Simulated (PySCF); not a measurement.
How methods differ on the ionisation energy of At

At [Xe] 4f14 5d10 6s2 6p5 (2P) → At⁺ [Xe] 4f14 5d10 6s2 6p4 (3P), as a difference of total energies. Calculation: PySCF 2.14, in cc-pVTZ-PP with ECP60MDF (5s4p3d1f, 39 functions); scalar relativity through the core potential. Correlated levels: valence: 5s2 5p6 5d10 frozen. The calculations carry no spin-orbit coupling.

```csv
method,ionisation energy (eV)
UHF,9.036
PBE0,10.010
MP2 (valence),9.712
SCS-MP2 (valence),9.714
CCSD(T) (valence),9.776
```

Task: Estimate what LDA gives.

Result: 10.301 eV, closest to PBE0 among the rows shown.

Task: Estimate what CCSD (valence) gives.

Result: 9.747 eV, closest to CCSD(T) (valence) among the rows shown.

Spin-orbit coupling is strong in these open shells (close to jj coupling). The scalar numbers leave it out and a first-order estimate fails, so it can dominate the gap to the real levels.

Errors of the correlated levels include the incompleteness of this basis and the frozen core.

For comparison: 9.318 eV (measured; NIST Atomic Spectra Database, ionization energies).
